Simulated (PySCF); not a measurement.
Isomers of C4H13NO2Si2.

All values: PBE0/pcSseg-1 (PySCF) at GFN2-xTB geometries, gas phase, one conformer each.

(1) Rank by LUMO energy, lowest first.
A. `[CH2:1]=[C:2]([CH2:3][OH:4])[Si@@H:5]([OH:6])[SiH2:7][NH:8][CH3:9]` with C1–C2–C3–O4 -170°, C2–C3–O4–H -178°, C1–C2–Si5–O6 -7°, C2–Si5–O6–H 66°, C2–Si5–Si7–N8 -133°
B. `[CH2:1]=[C:2]([CH2:3][Si@@H:4]([OH:5])[NH:6][SiH3:7])[O:8][CH3:9]` with C1–C2–C3–Si4 114°, C2–C3–Si4–O5 59°, C3–Si4–O5–H -25°, C3–Si4–N6–Si7 51°, C1–C2–O8–C9 1°
C. `[OH:1][Si@@H:2]([O:3][CH2:4][SiH3:5])[C@H:6]1[CH2:7][CH2:8][NH:9]1` with H–O1–Si2–O3 -153°, O1–Si2–O3–C4 -55°, Si2–O3–C4–Si5 92°, O1–Si2–C6–C7 -55°, Si2–C6–C7–C8 122°, C6–C7–C8–N9 -12°, C7–C8–N9–C6 12°, Si2–C6–N9–C8 -132°
D. `[NH2:1][C:2](=[O:3])[SiH2:4][C@H:5]([SiH3:6])[CH2:7][CH2:8][OH:9]` with H–N1–C2–O3 176° and 1°, N1–C2–Si4–C5 79°, C2–Si4–C5–Si6 67°, Si4–C5–C7–C8 -60°, C5–C7–C8–O9 77°
E. `[CH2:1]=[C:2]([O:3][CH3:4])[Si@H:5]([OH:6])[SiH2:7][NH:8][CH3:9]` with C1–C2–O3–C4 -1°, C1–C2–Si5–O6 164°, C2–Si5–O6–H 29°, C2–Si5–Si7–N8 -149°, Si5–Si7–N8–C9 -55°

(2) Rank by the lowest Hirshfeld charge on any atom, highest value first.
A. `[OH:1][Si@@H:2]([O:3][CH2:4][SiH3:5])[C@H:6]1[CH2:7][CH2:8][NH:9]1` with H–O1–Si2–O3 -153°, O1–Si2–O3–C4 -55°, Si2–O3–C4–Si5 92°, O1–Si2–C6–C7 -55°, Si2–C6–C7–C8 122°, C6–C7–C8–N9 -12°, C7–C8–N9–C6 12°, Si2–C6–N9–C8 -132°
B. `[CH2:1]=[C:2]([CH2:3][Si@@H:4]([OH:5])[NH:6][SiH3:7])[O:8][CH3:9]` with C1–C2–C3–Si4 114°, C2–C3–Si4–O5 59°, C3–Si4–O5–H -25°, C3–Si4–N6–Si7 51°, C1–C2–O8–C9 1°
C. `[CH3:1][C:2](=[O:3])[CH2:4][CH2:5][Si@H:6]([NH2:7])[O:8][SiH3:9]` with C1–C2–C4–C5 58°, C2–C4–C5–Si6 174°, C4–C5–Si6–N7 -74°, C5–Si6–N7–H 50° and -169°, C5–Si6–O8–Si9 140°

(3) Rank by the highest Hirshfeld charge on any atom, lowest value first.
A. `[CH2:1]=[C:2]([CH2:3][Si@@H:4]([OH:5])[NH:6][SiH3:7])[O:8][CH3:9]` with C1–C2–C3–Si4 114°, C2–C3–Si4–O5 59°, C3–Si4–O5–H -25°, C3–Si4–N6–Si7 51°, C1–C2–O8–C9 1°
B. `[CH2:1]=[C:2]([O:3][CH3:4])[Si@H:5]([OH:6])[SiH2:7][NH:8][CH3:9]` with C1–C2–O3–C4 -1°, C1–C2–Si5–O6 164°, C2–Si5–O6–H 29°, C2–Si5–Si7–N8 -149°, Si5–Si7–N8–C9 -55°
C. `[CH2:1]=[C:2]([CH2:3][OH:4])[Si@@H:5]([OH:6])[SiH2:7][NH:8][CH3:9]` with C1–C2–C3–O4 -170°, C2–C3–O4–H -178°, C1–C2–Si5–O6 -7°, C2–Si5–O6–H 66°, C2–Si5–Si7–N8 -133°
D. `[CH3:1][C:2](=[O:3])[CH2:4][CH2:5][Si@H:6]([NH2:7])[O:8][SiH3:9]` with C1–C2–C4–C5 58°, C2–C4–C5–Si6 174°, C4–C5–Si6–N7 -74°, C5–Si6–N7–H 50° and -169°, C5–Si6–O8–Si9 140°

## Answers

(1) A (-0.24 eV), E (-0.03 eV), D (0.09 eV), B (0.49 eV), C (0.85 eV).

(2) A (-0.309 e), C (-0.319 e), B (-0.335 e).

(3) C (+0.307 e), B (+0.325 e), A (+0.436 e), D (+0.448 e).

All values together:

```json
{"SMILES": "C=C(CO)[Si@@H](O)[SiH2]NC", "μ (D)": "2.10", "HOMO (eV)": "-6.38", "LUMO (eV)": "-0.24", "lowest IAO charge (e)": "-0.787 (O)", "highest IAO charge (e)": "+0.864 (Si)", "lowest Hirshfeld charge (e)": "-0.306 (O)", "highest Hirshfeld charge (e)": "+0.307 (Si)"}
{"SMILES": "O[Si@@H](OC[SiH3])[C@H]1CCN1", "μ (D)": "1.81", "HOMO (eV)": "-6.42", "LUMO (eV)": "0.85", "lowest IAO charge (e)": "-0.813 (O)", "highest IAO charge (e)": "+1.329 (Si)", "lowest Hirshfeld charge (e)": "-0.309 (O)", "highest Hirshfeld charge (e)": "+0.440 (Si)"}
{"SMILES": "C=C(C[Si@@H](O)N[SiH3])OC", "μ (D)": "1.91", "HOMO (eV)": "-6.70", "LUMO (eV)": "0.49", "lowest IAO charge (e)": "-0.961 (N)", "highest IAO charge (e)": "+1.270 (Si)", "lowest Hirshfeld charge (e)": "-0.335 (N)", "highest Hirshfeld charge (e)": "+0.436 (Si)"}
{"SMILES": "NC(=O)[SiH2][C@H]([SiH3])CCO", "μ (D)": "6.17", "HOMO (eV)": "-6.55", "LUMO (eV)": "0.09", "lowest IAO charge (e)": "-0.636 (C)", "highest IAO charge (e)": "+0.680 (Si)", "lowest Hirshfeld charge (e)": "-0.302 (O)", "highest Hirshfeld charge (e)": "+0.308 (Si)"}
{"SMILES": "CC(=O)CC[Si@H](N)O[SiH3]", "μ (D)": "2.57", "HOMO (eV)": "-6.99", "LUMO (eV)": "-0.29", "lowest IAO charge (e)": "-0.886 (O)", "highest IAO charge (e)": "+1.260 (Si)", "lowest Hirshfeld charge (e)": "-0.319 (N)", "highest Hirshfeld charge (e)": "+0.448 (Si)"}
{"SMILES": "C=C(OC)[Si@H](O)[SiH2]NC", "μ (D)": "1.35", "HOMO (eV)": "-6.45", "LUMO (eV)": "-0.03", "lowest IAO charge (e)": "-0.801 (O)", "highest IAO charge (e)": "+0.863 (Si)", "lowest Hirshfeld charge (e)": "-0.316 (O)", "highest Hirshfeld charge (e)": "+0.325 (Si)"}
```

Conformers: `[CH2:1]=[C:2]([CH2:3][OH:4])[Si@@H:5]([OH:6])[SiH2:7][NH:8][CH3:9]` with C1–C2–C3–O4 -170°, C2–C3–O4–H -178°, C1–C2–Si5–O6 -7°, C2–Si5–O6–H 66°, C2–Si5–Si7–N8 -133°; `[OH:1][Si@@H:2]([O:3][CH2:4][SiH3:5])[C@H:6]1[CH2:7][CH2:8][NH:9]1` with H–O1–Si2–O3 -153°, O1–Si2–O3–C4 -55°, Si2–O3–C4–Si5 92°, O1–Si2–C6–C7 -55°, Si2–C6–C7–C8 122°, C6–C7–C8–N9 -12°, C7–C8–N9–C6 12°, Si2–C6–N9–C8 -132°; `[CH2:1]=[C:2]([CH2:3][Si@@H:4]([OH:5])[NH:6][SiH3:7])[O:8][CH3:9]` with C1–C2–C3–Si4 114°, C2–C3–Si4–O5 59°, C3–Si4–O5–H -25°, C3–Si4–N6–Si7 51°, C1–C2–O8–C9 1°; `[NH2:1][C:2](=[O:3])[SiH2:4][C@H:5]([SiH3:6])[CH2:7][CH2:8][OH:9]` with H–N1–C2–O3 176° and 1°, N1–C2–Si4–C5 79°, C2–Si4–C5–Si6 67°, Si4–C5–C7–C8 -60°, C5–C7–C8–O9 77°; `[CH3:1][C:2](=[O:3])[CH2:4][CH2:5][Si@H:6]([NH2:7])[O:8][SiH3:9]` with C1–C2–C4–C5 58°, C2–C4–C5–Si6 174°, C4–C5–Si6–N7 -74°, C5–Si6–N7–H 50° and -169°, C5–Si6–O8–Si9 140°; `[CH2:1]=[C:2]([O:3][CH3:4])[Si@H:5]([OH:6])[SiH2:7][NH:8][CH3:9]` with C1–C2–O3–C4 -1°, C1–C2–Si5–O6 164°, C2–Si5–O6–H 29°, C2–Si5–Si7–N8 -149°, Si5–Si7–N8–C9 -55°.

Timing: 6 timed runs behind this (PBE0/pcSseg-1 NMR shielding; inputs of 22 atoms) took 60 s to 1.8 min of wall time each (median 88 s), on one thread of various AMD EPYC, Arm Neoverse and Intel Xeon processors. The hosts were shared with other jobs.
